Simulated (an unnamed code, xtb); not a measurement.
Bond length: GFN2-xTB against B3LYP (VWN5) for 8 species with C–Si bonds (Å; each level at its own relaxed geometries; xtb for GFN2-xTB; the unnamed code for the rest; where no basis is named, def2-TZVP; DFT functionals carry a dispersion term only where D3 is named).

```json
[
 {"species": "C3H10Si (SMILES CC[SiH2]C), singlet", "quantity": "mean C–Si bond", "GFN2-xTB": "1.903"},
 {"species": "CH6F2Si2 (SMILES FC(F)([SiH3])[SiH3]), singlet", "quantity": "mean C–Si bond", "GFN2-xTB": "1.936"},
 {"species": "CH4Cl2Si (SMILES C[SiH](Cl)Cl), singlet", "quantity": "mean C–Si bond", "GFN2-xTB": "1.897"},
 {"species": "C2H6OSi2 (SMILES C1=C[SiH2][SiH2]O1), singlet", "quantity": "mean C–Si bond", "GFN2-xTB": "1.881"},
 {"species": "C2H8OSi (SMILES CO[SiH2]C), singlet", "quantity": "mean C–Si bond", "GFN2-xTB": "1.887"},
 {"species": "C2H9FSi2 (SMILES C[C@@H]([SiH3])[SiH2]F), singlet", "quantity": "mean C–Si bond", "GFN2-xTB": "1.904"},
 {"species": "[C3H11OSi]+ (SMILES C[Si](C)(C)[OH2+]), singlet", "quantity": "mean C–Si bond", "GFN2-xTB": "1.889"},
 {"species": "C2H6Cl2Si (SMILES [SiH3][C@@H](Cl)CCl), singlet", "quantity": "mean C–Si bond", "GFN2-xTB": "1.923"}
]
```

Task: In which direction, and by how much, should these GFN2-xTB values differ from B3LYP (VWN5)?

Result: Over these rows GFN2-xTB lies above B3LYP (VWN5) in 8 and below it in 0. Mean signed difference +0.024 Å (median +0.021), mean absolute 0.024 Å. Range: +0.009 (CH6F2Si2 (SMILES FC(F)([SiH3])[SiH3]), singlet) to +0.041 (CH4Cl2Si (SMILES C[SiH](Cl)Cl), singlet); nearest: CH6F2Si2 (SMILES FC(F)([SiH3])[SiH3]), singlet.

```tsv
species	quantity	GFN2-xTB	PBE	B3LYP (VWN5)	GFN2-xTB − B3LYP (VWN5)
C3H10Si (SMILES CC[SiH2]C), singlet	mean C–Si bond	1.903	1.889	1.884	+0.018
CH6F2Si2 (SMILES FC(F)([SiH3])[SiH3]), singlet	mean C–Si bond	1.936	1.934	1.927	+0.009
CH4Cl2Si (SMILES C[SiH](Cl)Cl), singlet	mean C–Si bond	1.897	1.860	1.855	+0.041
C2H6OSi2 (SMILES C1=C[SiH2][SiH2]O1), singlet	mean C–Si bond	1.881	1.865	1.864	+0.017
C2H8OSi (SMILES CO[SiH2]C), singlet	mean C–Si bond	1.887	1.867	1.863	+0.024
C2H9FSi2 (SMILES C[C@@H]([SiH3])[SiH2]F), singlet	mean C–Si bond	1.904	1.884	1.880	+0.024
[C3H11OSi]+ (SMILES C[Si](C)(C)[OH2+]), singlet	mean C–Si bond	1.889	1.851	1.847	+0.041
C2H6Cl2Si (SMILES [SiH3][C@@H](Cl)CCl), singlet	mean C–Si bond	1.923	1.913	1.909	+0.015
```

B3LYP (VWN5) is itself an approximate functional, so these are differences between two approximations. How the rows were picked: each rests on the lowest structure that B3LYP (VWN5) found for a species, here main-group singlets alone whose bonds of this kind lie within 0.06 Å of each other, and only if it has the bonds drawn (isomer and cluster sets apart). 34 such values of this class stand on points that pass the checks (modes over 15 cm⁻¹, clear bonding, no singlet with degenerate open orbitals and, where defined, T1 under 0.022 for singlets or 0.03 for open shells and <S²> within 0.1 of the pure value); species with a large T1 in CCSD(T) are not taken. For 27 of them GFN2-xTB reaches like points (same bonds, angles within 12°, torsions within 30°, angle sums at three-coordinate atoms within 8°) that pass too; the other 7 are left out, so the spread may be understated. These 8, one a species, are a random draw from those not tabulated elsewhere. Differences are taken before rounding.
